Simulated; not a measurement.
Results of a calculation; reference values are marked as such.
Sm IV, configuration [Xe] 4f5. Code: a radial shooting solver on a logarithmic mesh with Libxc functionals. Model: Dirac Kohn-Sham, PBEsol, spin-unpolarised, spherical densities, finite nucleus; open shells fill j = l - 1/2 first; Fermi nuclear charge, rms radius 5.0819 fm.

Unscreened Slater integrals over Kohn-Sham orbitals (hartree). Large and small components are both included. Empty in this configuration: 4f7/2.

| integral | value |
|---|---|
| F0(4f5/2,4f5/2) | 1.0309 |
| F2(4f5/2,4f5/2) | 0.48351 |
| F4(4f5/2,4f5/2) | 0.30201 |
| F0(4f5/2,5p3/2) | 0.66682 |
| F2(4f5/2,5p3/2) | 0.23528 |
| G2(4f5/2,5p3/2) | 0.12533 |
| G4(4f5/2,5p3/2) | 0.096617 |
| F0(4f5/2,5p1/2) | 0.69482 |
| G2(4f5/2,5p1/2) | 0.14262 |
| F0(4f5/2,5s1/2) | 0.75113 |
| G3(4f5/2,5s1/2) | 0.14892 |
| F0(4f5/2,4f7/2) | 1.0252 |
| F2(4f5/2,4f7/2) | 0.48064 |
| F4(4f5/2,4f7/2) | 0.30017 |
| G2(4f5/2,4f7/2) | 0.47972 |
| G4(4f5/2,4f7/2) | 0.29963 |
| G6(4f5/2,4f7/2) | 0.21517 |
| F0(5p3/2,5p3/2) | 0.55957 |
| F2(5p3/2,5p3/2) | 0.30296 |
| F0(5p3/2,5p1/2) | 0.57347 |
| G2(5p3/2,5p1/2) | 0.30769 |
| F0(5p3/2,5s1/2) | 0.59947 |
| G1(5p3/2,5s1/2) | 0.39761 |
| F0(5p3/2,4f7/2) | 0.66533 |
| F2(5p3/2,4f7/2) | 0.23665 |
| G2(5p3/2,4f7/2) | 0.12761 |
| G4(5p3/2,4f7/2) | 0.098107 |
| F0(5p1/2,5p1/2) | 0.58886 |
| F0(5p1/2,5s1/2) | 0.61780 |
| G1(5p1/2,5s1/2) | 0.42423 |
| F0(5p1/2,4f7/2) | 0.69315 |
| G4(5p1/2,4f7/2) | 0.11021 |
| F0(5s1/2,5s1/2) | 0.65258 |
| F0(5s1/2,4f7/2) | 0.74905 |
| G3(5s1/2,4f7/2) | 0.15079 |
| F0(4f7/2,4f7/2) | 1.0196 |
| F2(4f7/2,4f7/2) | 0.47785 |
| F4(4f7/2,4f7/2) | 0.29839 |
| F6(4f7/2,4f7/2) | 0.21426 |

The run behind this took 0.12 s on one thread (processor not recorded).
